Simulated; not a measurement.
System: C4H9O, net charge 0, doublet state. It need not be the lowest isomer of its formula. 
Geometry from a B3LYP-D3(BJ)/def2-TZVP optimisation:
```
C
H 1 1.0955
C 1 1.5260 2 108.51
H 3 1.0902 1 110.84 2 62.44
H 3 1.0914 4 108.32 1 122.09
H 3 1.0942 4 108.07 5 116.47
C 1 1.5276 2 108.56 3 -121.99
H 7 1.0910 1 110.95 2 61.30
H 7 1.0925 8 107.79 1 122.56
H 7 1.0939 8 107.56 9 116.01
C 1 1.5318 2 106.59 3 119.49
O 11 1.3606 1 116.30 2 -59.19
H 11 1.1059 12 109.51 1 -127.93
H 11 1.1121 13 103.19 12 111.63
```
Charge 0, spin multiplicity 2.

Wanted: atomisation energy (electronic, to ground-state atoms), in kcal/mol. Cores are frozen in the correlated levels unless marked. Open shells are spin-unrestricted. Spin-orbit coupling is left out. No relativistic terms. The coupled-cluster limit lacks core correlation, which all-electron functionals hold. CBS(X,Y): correlation extrapolated as X^-3; Hartree-Fock from the larger set.

```
level                           program  atomisation energy (kcal/mol)
-----------------------  --------------  -----------------------------
r2SCAN-D4/def2-TZVPD    unnamed + dftd4                         1294.4
B97M-V/def2-TZVPD               unnamed                         1290.1
PBE0-D3(BJ)/def2-TZVPD  unnamed + dftd3                         1298.5
B2GP-PLYP-D4/def2-TZVPD  unnamed + dftd4                         1271.1
MP2/cc-pVTZ                     unnamed                         1267.8
```

Task: Estimate the value at CCSD(T)/CBS(cc-pVTZ,cc-pVQZ) as computed with an electronic-structure code.

Result: 1286.1 kcal/mol, so MP2/cc-pVTZ differs from it by -18.3 kcal/mol.
